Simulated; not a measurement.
All-electron atom: Po in [Xe] 4f14 5d10 6s1 6p5 (not the ground configuration).

All-electron calculation, scalar-relativistic Kohn-Sham, LDA (Slater exchange, Perdew-Wang correlation), spin-polarised, spherical densities, point nucleus; open shells are filled with parallel spins first (spin-orbit coupling, left out, can overturn this in heavy ions). Program: a radial shooting solver on a logarithmic mesh with Libxc functionals.

Energy parts (eV):
part                       energy
total                  -603564.80
kinetic                 687228.57
electron-nucleus      -1510986.47
Hartree                 230835.01
exchange-correlation    -10641.92

Orbitals (lengths in bohr, moments of r in powers of bohr; r(90%) holds 90 % of the orbital's charge):
orbital  occ.  eigenvalue (eV)      <r^2>  r(90%)
1s up       1        -93219.97  0.0003355  0.0285
1s down     1        -93219.91  0.0003355  0.0285
2s up       1        -16827.09   0.005075   0.102
2s down     1        -16827.07   0.005075   0.102
2p up       3        -14355.37   0.004361  0.0975
2p down     3        -14355.34   0.004361  0.0975
3s up       1        -4084.874    0.03261   0.248
3s down     1        -4084.841    0.03261   0.248
3p up       3        -3381.523    0.03399   0.256
3p down     3        -3381.488    0.03399   0.256
3d up       5        -2686.005    0.02816   0.240
3d down     5        -2685.973    0.02816   0.240
4s up       1        -950.5335     0.1547   0.530
4s down     1        -950.4811     0.1547   0.530
4p up       3        -720.1483     0.1778   0.573
4p down     3        -720.0906     0.1778   0.573
4d up       5        -460.4721     0.1982   0.616
4d down     5        -460.4081     0.1981   0.616
4f up       7        -175.1987     0.2191   0.677
4f down     7        -175.1297     0.2190   0.677
5s up       1        -173.8530     0.7318    1.15
5s down     1        -173.7132     0.7312    1.15
5p up       3        -108.0018     0.9543    1.32
5p down     3        -107.8162     0.9517    1.32
5d up       5         -35.0646      1.590    1.76
5d down     5         -34.6482      1.572    1.74
6s up       1         -18.6721      4.618    2.94
6s down     0         -17.5737      4.654    2.95
6p up       3          -6.8580      8.423    4.05
6p down     2          -5.9207      8.965    4.21

The highest occupied level is 6p down at -5.921 eV. The configuration is held as typed, so some empty levels lie below it. Summed over all electrons, <r^2> = 77.82 bohr^2, which gives a Langevin (diamagnetic) susceptibility term of -61.6 x 10^-6 cm^3/mol. The density falls to 0.001 e/bohr^3 at r = 4.77 bohr. Spin moment in Bohr magnetons: 2.

Time and hardware: the run behind this took 0.46 s of wall time on one thread (processor not recorded).
